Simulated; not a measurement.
Correlation energies from several functionals, in hartree. Species: Kr7+ [Ar] 3d10 4s1; N5+ [He]; H 1s1; Mg [Ne] 3s2; Si3+ [Ne] 3s1. Method: non-relativistic Kohn-Sham, exchange-only B88, spin-polarised, spherical densities, point nucleus; computed with a radial shooting solver on a logarithmic mesh with Libxc functionals. Every spin shell is full or empty, so the densities are truly spherical. Functionals are evaluated on that one density, not self-consistently.

functional,Kr7+,N5+,H,Mg,Si3+
PW92,-2.8757,-0.18152,-0.021969,-0.88675,-0.90808
VWN5,-2.8892,-0.18248,-0.021929,-0.89086,-0.91276
PBE,-1.4918,-0.047200,-0.0056752,-0.40781,-0.39998
PBEsol,-1.7059,-0.060826,-0.0076321,-0.48224,-0.47397
AM05,-2.6609,-0.15822,-0.019187,-0.79719,-0.81943
OP (B88),-1.4490,-0.073349,0,-0.44311,-0.44255
TPSS,-1.4932,-0.048176,0,-0.41241,-0.40146
B95,-1.8469,-0.067035,0,-0.46808,-0.48027

Time and hardware: 5 timed runs behind this took 0.09 to 0.22 s of wall time each (median 0.16 s), on one thread (processor not recorded).
